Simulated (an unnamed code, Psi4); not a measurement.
Input for the unnamed code:
Unnamed-code input:
```yaml
crystal:
  periodic: [false, false, false]
  atoms:
    - {symbol: C, position_ang: [2.31898945, -0.90137302, 0.32060988]}
    - {symbol: O, position_ang: [1.51693698, 0.20920580, 0.44622193]}
    - {symbol: Si, position_ang: [0.01065240, 0.18926801, -0.30009371]}
    - {symbol: C, position_ang: [-0.40560003, 2.05661471, -0.22009697]}
    - {symbol: O, position_ang: [-0.10668138, -0.51520032, -1.66591919]}
    - {symbol: O, position_ang: [-0.94104162, -0.49697981, 0.93385492]}
    - {symbol: C, position_ang: [-2.26497777, -0.73751790, 0.65520714]}
    - {symbol: H, position_ang: [1.98635716, -1.71383252, 0.98176585]}
    - {symbol: H, position_ang: [2.30383071, -1.28254932, -0.70646540]}
    - {symbol: H, position_ang: [3.34988408, -0.63293140, 0.58827240]}
    - {symbol: H, position_ang: [-1.46303912, 2.19486704, -0.43791810]}
    - {symbol: H, position_ang: [0.15301847, 2.61444491, -0.96550509]}
    - {symbol: H, position_ang: [-0.20419537, 2.49973123, 0.75055198]}
    - {symbol: H, position_ang: [-2.69515271, -1.36139720, 1.44976342]}
    - {symbol: H, position_ang: [-2.84108961, 0.19940649, 0.59997268]}
    - {symbol: H, position_ang: [-2.38292874, -1.25003942, -0.30670752]}
basis:
  gaussian:
    orbitals: STO-3G
hamiltonian:
  xc: {name: BHLYP}
total_charge: -1
accuracy: high
```

### Question
Write the same job for Psi4.

### Answer
Several could match; the one computed here: 
```
memory 2 GB

molecule mol {
-1 1
  C     2.318989   -0.901373    0.320610
  O     1.516937    0.209206    0.446222
  Si    0.010652    0.189268   -0.300094
  C    -0.405600    2.056615   -0.220097
  O    -0.106681   -0.515200   -1.665919
  O    -0.941042   -0.496980    0.933855
  C    -2.264978   -0.737518    0.655207
  H     1.986357   -1.713833    0.981766
  H     2.303831   -1.282549   -0.706465
  H     3.349884   -0.632931    0.588272
  H    -1.463039    2.194867   -0.437918
  H     0.153018    2.614445   -0.965505
  H    -0.204195    2.499731    0.750552
  H    -2.695153   -1.361397    1.449763
  H    -2.841090    0.199406    0.599973
  H    -2.382929   -1.250039   -0.306708
}

set basis sto-3g
set reference rks
set scf_type pk
set puream true
set d_convergence 1e-8
set dft_radial_points 99
set dft_spherical_points 590

energy('bhhlyp')
print_variables()
```

Both were run: the unnamed code gave -626.722725 Eh and Psi4 -626.722725 Eh, 0.000 mEh apart.
